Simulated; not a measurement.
Input (r2SCAN/def2-TZVPD):

Input:
```yaml
crystal:
  periodic: [false, false, false]
  atoms:
    - {symbol: C, position_ang: [-2.55647255, -0.24218046, -0.72557897]}
    - {symbol: C, position_ang: [-1.19620784, -0.08118678, -0.16016136]}
    - {symbol: C, position_ang: [-0.81722847, 0.98523836, 0.82159455]}
    - {symbol: C, position_ang: [0.71997877, 1.02232317, 0.76341571]}
    - {symbol: C, position_ang: [1.12866725, -0.39506981, 0.32891261]}
    - {symbol: C, position_ang: [2.54378674, -0.50177149, -0.21801168]}
    - {symbol: C, position_ang: [0.02006434, -0.78309158, -0.66744090]}
    - {symbol: H, position_ang: [-2.73171849, -1.26225892, -1.07783844]}
    - {symbol: H, position_ang: [-2.72684343, 0.42098001, -1.58963356]}
    - {symbol: H, position_ang: [-3.33085468, 0.00133262, 0.00742056]}
    - {symbol: H, position_ang: [-1.16641539, 0.73379544, 1.83478519]}
    - {symbol: H, position_ang: [-1.27018308, 1.95640058, 0.58795893]}
    - {symbol: H, position_ang: [1.18296133, 1.32461941, 1.70408325]}
    - {symbol: H, position_ang: [1.04221393, 1.73510094, -0.00247153]}
    - {symbol: H, position_ang: [1.03624909, -1.05412125, 1.19979942]}
    - {symbol: H, position_ang: [3.28262098, -0.20448733, 0.52964526]}
    - {symbol: H, position_ang: [2.67050800, 0.14695894, -1.08901027]}
    - {symbol: H, position_ang: [2.77596894, -1.52350715, -0.52676718]}
    - {symbol: H, position_ang: [0.29288565, -0.43316969, -1.67922358]}
    - {symbol: H, position_ang: [-0.11292226, -1.86721219, -0.75512770]}
basis:
  gaussian:
    orbitals: def2-TZVPD
hamiltonian:
  xc: {name: r2SCAN}
magnetization: {spin_polarized: true, initial_magnetization: 1}
output: {forces: true}
```

End of the output:

```
Atom 6 at     0.020064    -0.783092    -0.667441 Å, force     0.005683     0.056230     0.067236 eV/Å
Atom 7 at    -2.731718    -1.262259    -1.077838 Å, force    -0.006371    -0.031635    -0.010941 eV/Å
Atom 8 at    -2.726843     0.420980    -1.589634 Å, force    -0.006611     0.015359    -0.019358 eV/Å
Atom 9 at    -3.330855     0.001333     0.007421 Å, force    -0.025319     0.008754     0.023880 eV/Å
Atom 10 at    -1.166415     0.733795     1.834785 Å, force    -0.017940    -0.018247     0.054377 eV/Å
Atom 11 at    -1.270183     1.956401     0.587959 Å, force    -0.026873     0.052269    -0.011997 eV/Å
Atom 12 at     1.182961     1.324619     1.704083 Å, force     0.032693     0.018928     0.055405 eV/Å
Atom 13 at     1.042214     1.735101    -0.002472 Å, force     0.021010     0.035420    -0.065446 eV/Å
Atom 14 at     1.036249    -1.054121     1.199799 Å, force    -0.020022    -0.048632     0.070173 eV/Å
Atom 15 at     3.282621    -0.204487     0.529645 Å, force     0.026110     0.011875     0.029475 eV/Å
Atom 16 at     2.670508     0.146959    -1.089010 Å, force    -0.004023     0.029520    -0.035183 eV/Å
Atom 17 at     2.775969    -1.523507    -0.526767 Å, force     0.006168    -0.038497    -0.011196 eV/Å
Atom 18 at     0.292886    -0.433170    -1.679224 Å, force     0.029449     0.030988    -0.061528 eV/Å
Atom 19 at    -0.112922    -1.867212    -0.755128 Å, force    -0.006752    -0.063052    -0.006917 eV/Å
Dipole moment:    -0.000618     0.001512     0.005028 e Å
```

It need not be the lowest isomer of its formula.
